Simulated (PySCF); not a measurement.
Molecule: `O(C(C=C)=[Se])C`, C4H6OSe.

Bonds (- single, = double, # triple, : aromatic): C1=C2, C2-C3, C3=Se4, C3-O5, O5-C6. C1 carries H7, H8; C2 carries H9; C6 carries H10, H11, H12. H8 is cis to C3; H7 is trans to C3.

Frames of a GFN2-xTB Langevin trajectory at 300 K; GIAO PBE0/pcSseg-1 shieldings in PySCF 2.14, gas phase, non-relativistic; equivalent atoms averaged within each frame.

Referencing at the same level of theory: ¹³C (σ = 186.93 ppm) and ¹H (σ = 31.72 ppm) against TMS; ⁷⁷Se (σ = 1758.31 ppm) vs Me2Se; ¹⁷O (σ = 336.08 ppm) vs H2O. The references are static minima.

Question: How do the shifts (ppm) fluctuate along the trajectory?

Answer: 
```tsv
time (fs)	C3	C2	C1	C6	Se4	O5	H9	H8	H7	H10/H11/H12
optimised geometry	240.0	148.0	125.1	62.5	1376	259.8	7.34	6.16	5.69	4.49
250	246.8	141.4	118.2	61.2	1590	265.2	7.68	5.40	5.23	4.71
425	247.5	147.7	124.5	59.6	1590	252.3	7.50	5.63	5.62	3.63
625	245.7	158.4	126.4	64.1	1130	275.1	7.59	6.41	5.19	4.46
800	254.4	147.8	119.8	59.2	1217	281.4	6.80	5.12	5.08	5.30
1000	237.6	156.7	121.9	61.2	1378	243.6	7.79	6.72	5.53	5.08
mean of frames	246.4	150.4	122.2	61.0	1381	263.5	7.47	5.86	5.33	4.64
standard deviation	6.0	7.0	3.4	1.9	211	15.6	0.39	0.68	0.23	0.65
```

5 frames give an uncertainty of the mean of about the standard deviation over 2.2 at best, since frames this close in time may not be independent; classical motion lacks zero-point vibration, and the reference would need the same averaging.

Run times: 6 timed runs behind this (PBE0/pcSseg-1 NMR shielding; inputs of 12 atoms) took 13 to 16 s of wall time each (median 15 s), on one thread of Intel Xeon at 2.6 GHz (where recorded). Some hosts were shared, so the times are rough.
